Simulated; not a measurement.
Cost and result up the ladder for Cu(CNMe)H (C2H4CuN) (8 atoms). The state is a singlet with charge 0. Geometry: PBE0-D4/def2-SVP.

Cartesian coordinates in Å:
```
Cu -2.028 -1.664 -0.901
C -0.670 -0.549 -0.300
N 0.181 0.150 0.085
C 1.210 0.993 0.537
H 2.185 0.606 0.207
H 1.200 1.044 1.635
H 1.072 2.006 0.131
H -3.150 -2.587 -1.394
```

The program on 4 threads of Arm Neoverse V1 on a shared host. Times are rough, and most runs start from the orbitals of an earlier one. r2SCAN0-D4/def2-TZVP serves as the yardstick here, not as an exact answer. Differences are given only for rows in sets of like size (and for xTB, whose basis is part of the method), since another set adds its own error. Binding counts from free atoms at the same level (Cu doublet, C triplet, N quartet, H doublet; other spins of the atoms weren't run), without zero-point energy or a counterpoise term.

The 6-31G sets use Cartesian d functions. LC-ωPBE has ω = 0.4 bohr⁻¹. Correlated methods freeze 12 core orbitals.

Correlated methods converge slowly with the basis.

```json
{"level": "HF/6-31G", "functions": "64", "wall time": "0.35 s"}
{"level": "PBE-D4/def2-SVP", "functions": "93", "wall time": "0.85 s"}
{"level": "LDA (SPW92)/def2-TZVP", "functions": "162", "wall time": "0.91 s"}
{"level": "PBE0-D4/def2-SVP", "functions": "93", "wall time": "1.1 s"}
{"level": "BLYP-D4/def2-TZVP", "functions": "162", "wall time": "1.7 s"}
{"level": "MP2/def2-TZVP", "functions": "162", "wall time": "1.7 s"}
{"level": "PBE0-D4/def2-TZVP", "functions": "162", "wall time": "2 s"}
{"level": "LC-ωPBE/def2-TZVP", "functions": "162", "wall time": "2 s"}
{"level": "PBE-D4/def2-TZVPD", "functions": "195", "wall time": "2.3 s"}
{"level": "PBE-D4/def2-TZVP", "functions": "162", "wall time": "2.8 s"}
{"level": "PBE0-D4/def2-TZVPD", "functions": "195", "wall time": "3.3 s"}
{"level": "r2SCAN0-D4/def2-TZVP", "functions": "162", "wall time": "3.7 s"}
{"level": "r2SCAN-D4/def2-TZVPD", "functions": "195", "wall time": "6 s"}
{"level": "CCSD(T)/def2-TZVPP", "functions": "213", "wall time": "93 s"}
```

Problem. Estimate what each level gives for the binding energy per atom (eV).

Solution. 
```
                level  binding energy per atom (eV)  difference from r2SCAN0-D4/def2-TZVP (eV)                         remarks
             HF/6-31G                          2.48                                          –                               –
      PBE-D4/def2-SVP                          3.98                                          –                               –
LDA (SPW92)/def2-TZVP                          4.38                                       0.72                               –
     PBE0-D4/def2-SVP                          3.82                                          –                               –
    BLYP-D4/def2-TZVP                          3.81                                       0.16                               –
        MP2/def2-TZVP                          3.69                                       0.04  test for broken spin undecided
    PBE0-D4/def2-TZVP                          3.75                                       0.09                               –
    LC-ωPBE/def2-TZVP                          3.75                                       0.09                               –
    PBE-D4/def2-TZVPD                          3.90                                       0.24                               –
     PBE-D4/def2-TZVP                          3.90                                       0.24                               –
   PBE0-D4/def2-TZVPD                          3.75                                       0.10                               –
 r2SCAN0-D4/def2-TZVP                          3.66                                       0.00                               –
 r2SCAN-D4/def2-TZVPD                          3.78                                       0.13                               –
   CCSD(T)/def2-TZVPP                          3.64                                      -0.01                               –
```
